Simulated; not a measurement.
Relaxation path of Cl2K2 (start arrangement: centred triangle, atoms in the order K-Cl-K-Cl). Level of theory: PBE0-D3(BJ)/def2-TZVP, restricted.

```xyz
4

K      0.0000     0.0000     0.0000
Cl     3.4400     0.0000     0.0000
K     -1.7200     2.9791     0.0000
Cl    -1.7200    -2.9791     0.0000
```
Charge 0, spin multiplicity 1.

Energy above the end point at the optimiser's evaluations (trial steps that it rejected included):

```
evaluation | kcal/mol
        1 | ############################## 111.02
        2 | ########################### 98.58
        3 | ###################### 82.88
        4 | ################### 72.10
        5 | ################# 63.60
        6 | ############### 55.44
        7 | ############# 47.09
        8 | ########## 37.91
        9 | ####### 27.66
       10 | ##### 17.19
       11 | ## 7.59
       12 |  1.04
       13 |  0.18
       14 |  0.00
       15 |  0.00
```

Distances along the way (Å):

| evaluation | K1–K3 | Cl2–K3 | K3–Cl4 |
|---|---|---|---|
| 1 | 3.44 | 5.96 | 5.96 |
| 3 | 3.64 | 5.50 | 5.50 |
| 6 | 3.83 | 4.72 | 4.72 |
| 9 | 3.95 | 3.91 | 3.91 |
| 12 | 3.73 | 2.96 | 2.96 |
| 15 | 3.92 | 2.88 | 2.88 |

Outcome: the atoms rearrange to a network that is planar, 4 bonds (2 Cl with 2 neighbours, 2 K with 2 neighbours); minimum (D2h).
